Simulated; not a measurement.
All-electron atom: Ts I in [Rn] 5f14 6d9 7s2 7p6 (a chosen configuration; the ground configuration is not known). Calculated with a radial shooting solver on a logarithmic mesh with Libxc functionals: Dirac Kohn-Sham, PBE, spin-unpolarised, spherical densities, finite nucleus; open shells fill j = l - 1/2 first; Fermi nuclear charge, rms radius 6.13 fm (estimated from 0.836 A^(1/3) + 0.57 fm).

Spin-orbit splittings of the eigenvalues, e(l+1/2) - e(l-1/2), with zeta = 2 splitting/(2l+1) and mean radii in bohr:

shell  occ.  splitting (eV)  zeta (eV)  <r> j=l-1/2  <r> j=l+1/2
2p        6           14030       9351      0.02801      0.04237
3p        6            3418       2279      0.09029       0.1159
3d       10           547.8      219.1      0.09851       0.1053
4p        6           988.5      659.0       0.2060       0.2522
4d       10           151.0      60.42       0.2430       0.2548
4f       14           45.09      12.88       0.2337       0.2392
5p        6           292.3      194.9       0.4191       0.5071
5d       10           39.91      15.96       0.5307       0.5555
5f       14           9.154      2.615       0.6196       0.6339
6p        6           68.74      45.83       0.8661        1.077
6d        9           6.444      2.577        1.293        1.375
7p        6           8.531      5.687        2.144        3.008

Cost: the run behind this took 0.3 s of wall time on one thread (processor not recorded).
